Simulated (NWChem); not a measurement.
```
               SMILES   formula       geometry optimised at
-  ------------------  --------  --------------------------
A    [SiH2](F)C=C(F)F  C2H3F3Si  B3LYP/6-31G* (spherical d)
B      C=C[Si](F)(F)F  C2H3F3Si  B3LYP/6-31G* (spherical d)
C  [SiH2](/C(F)=C\F)F  C2H3F3Si  B3LYP/6-31G* (spherical d)
D    FC(F)=C(F)[SiH3]  C2H3F3Si  B3LYP/6-31G* (spherical d)
```

### Question
Rank by dipole moment, lowest first, as NWChem gives it at BLYP/def2-TZVP. Flexible species stand in one conformer each, which need not be the lowest.

### Answer
A (0.57 D), D (1.08 D), C (1.41 D), B (2.56 D)
